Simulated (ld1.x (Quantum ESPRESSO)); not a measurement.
# Logarithmic derivatives: Cd (Z = 48), PAW

- Element: Cd
- Generator: ld1.x (Quantum ESPRESSO) 7.5
- Type: PAW
- Functional: PBE
- Relativity: scalar-relativistic
- Frozen core: [Ar] 3d10 4s2
- Valence charge: 18
- Reference configuration: 4p6 4d10 5s2 5p0
- Partial waves: 5s (bound): rcut 1.80, rcutus 2.00 bohr; 5s channel at 0.05 Ry: rcut 1.80, rcutus 2.00 bohr; 4p (bound): rcut 1.30, rcutus 1.45 bohr; 5p (bound, empty): rcut 1.30, rcutus 1.45 bohr; 4d (bound): rcut 1.50, rcutus 1.90 bohr; 4d channel at 0.25 Ry: rcut 1.50, rcutus 1.90 bohr
- Local potential: all-electron potential smoothed inside 1.85 bohr (lloc = -1)
- Core correction: Bessel-smoothed model core inside 1.15 bohr
- Augmentation charge: PSQ, inside the norm-conserving radii

The phase is arctan(r·u′/u) with u = r·R(r), unwrapped; energies in Ry, scanned from -7 to 5 Ry. A pole is an energy at which the radial function vanishes at the test radius. The pseudo phase is shifted by a multiple of π to meet the all-electron one at the reference energy, and phase errors are pseudo minus all-electron; the curves can meet again beyond the range given. Levels narrower than the energy grid can be missing from the lists of poles.

```
channel  radius (bohr)  reference energy (Ry)  poles, all-electron  poles, pseudo  unbroken range about the reference energy with phases within 0.05 rad  phase error 1 Ry above the reference energy (rad)
      s           2.19                  -0.42                 3.50    -2.97, 3.49                                                             above -2.9                                             -0.000
      p           2.19                  -0.09                -4.84          -4.84                                                        the whole range                                             -0.001
      d           2.19                  -0.86                -0.44          -0.44                                                        the whole range                                             +0.000
```

Note: ghost state, extra bound levels that the all-electron valence spectrum of the same l lacks: s at -37.7 eV. A true bound ghost makes a file unfit for plane-wave use.

Phases in the s channel:

| E (Ry) | all-electron | pseudo |
| --- | --- | --- |
| -7.00 | 1.395 | 4.523 |
| -6.74 | 1.387 | 4.518 |
| -6.48 | 1.380 | 4.513 |
| -6.22 | 1.374 | 4.508 |
| -5.96 | 1.368 | 4.503 |
| -5.70 | 1.361 | 4.497 |
| -5.44 | 1.354 | 4.490 |
| -5.18 | 1.347 | 4.483 |
| -4.92 | 1.339 | 4.476 |
| -4.66 | 1.330 | 4.467 |
| -4.40 | 1.320 | 4.457 |
| -4.14 | 1.309 | 4.447 |
| -3.88 | 1.297 | 4.434 |
| -3.62 | 1.284 | 4.420 |
| -3.36 | 1.268 | 4.402 |
| -3.10 | 1.250 | 4.374 |
| -2.84 | 1.229 | 1.239 |
| -2.58 | 1.203 | 1.206 |
| -2.32 | 1.173 | 1.174 |
| -2.06 | 1.135 | 1.135 |
| -1.80 | 1.087 | 1.087 |
| -1.54 | 1.024 | 1.024 |
| -1.28 | 0.938 | 0.937 |
| -1.02 | 0.816 | 0.816 |
| -0.76 | 0.636 | 0.636 |
| -0.50 | 0.367 | 0.367 |
| -0.24 | -0.004 | -0.004 |
| 0.02 | -0.411 | -0.411 |
| 0.28 | -0.744 | -0.744 |
| 0.54 | -0.973 | -0.974 |
| 0.80 | -1.127 | -1.127 |
| 1.06 | -1.234 | -1.234 |
| 1.32 | -1.310 | -1.310 |
| 1.58 | -1.368 | -1.368 |
| 1.84 | -1.413 | -1.413 |
| 2.10 | -1.449 | -1.449 |
| 2.36 | -1.479 | -1.479 |
| 2.62 | -1.505 | -1.505 |
| 2.88 | -1.527 | -1.527 |
| 3.14 | -1.547 | -1.547 |
| 3.40 | -1.564 | -1.565 |
| 3.66 | -1.581 | -1.581 |
| 3.92 | -1.596 | -1.597 |
| 4.18 | -1.610 | -1.611 |
| 4.44 | -1.624 | -1.626 |
| 4.70 | -1.638 | -1.640 |
| 4.96 | -1.652 | -1.655 |

The calculation behind this took 3.1 s of wall time on one thread (processor not recorded).
